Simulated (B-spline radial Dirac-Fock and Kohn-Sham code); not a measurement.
# Binding energies of Ra⁷⁴⁺

System: Ra⁷⁴⁺, configuration [Ne] 3s2 3p2; nuclear rms radius 5.7211 fm (A = 226).

Input of the calculation (task.json; shells as n, l, electrons):

```json
{"items": [{
  "Z": 88,
  "q": 74,
  "cfg": [[1, 0, 2], [2, 0, 2], [2, 1, 6], [3, 0, 2], [3, 1, 2]],
  "A": 226,
  "rrms": 5.7211,
  "do": ["binding"]
}]}
```

Run with: `python xray_run.py task.json out`

These are calculated numbers from a radial finite-basis atomic code; the model is Dirac-Fock (average of configuration) total-energy differences with a finite nucleus, the Breit interaction including its frequency dependence, and self-energy and vacuum-polarisation corrections. Electron correlation is not included. Energies are counted from the vacuum level.

All terms are in eV, carry their sign (relaxation lowers the binding energy) and add up to the binding energy; ⟨r⟩ is the mean radius of the orbital in the initial state.

```
  subshell  −ε (Koopmans)  relaxation    Breit  self-energy  vacuum polarisation  binding energy  ⟨r⟩ (bohr)
    K (1s)       111527.7      -32.92  -403.26      -286.54                67.10        110872.0       0.015
   L1 (2s)        25929.3       -5.76   -48.19       -46.82                10.44         25838.9       0.060
L2 (2p1/2)        25253.4       -8.75   -79.45        -3.60                 1.06         25162.6       0.049
L3 (2p3/2)        22096.4       -6.09   -41.95        -4.64                -0.28         22043.4       0.058
   M1 (3s)        10443.1       -0.56   -12.09       -12.79                 2.80         10420.4       0.146
 M2,3 (3p)         9654.2       -0.58   -13.22        -1.59                 0.07          9638.9       0.150
```

For the deepest level, K (1s), the Breit terms make up -0.364 % of the binding energy, QED -0.198 % and orbital relaxation -0.030 %.

Spin-orbit splittings: 2p 3119.2 eV.

Going to the tabulated ground configuration of the next ion removes an electron from M2,3 (3p), computed at 9638.9 eV. NIST lists 10190 ± 90 eV as the ionisation energy of this species (theoretical), +551.10 eV from the computed value. Where a p, d or f shell is open in either ion the computed value averages over both j values and all terms, while the table refers to the lowest levels; that difference holds spin-orbit splitting (largest in heavy or highly charged ions), term energies where several electrons share open shells, and correlation, and it can reach 10 % or more.
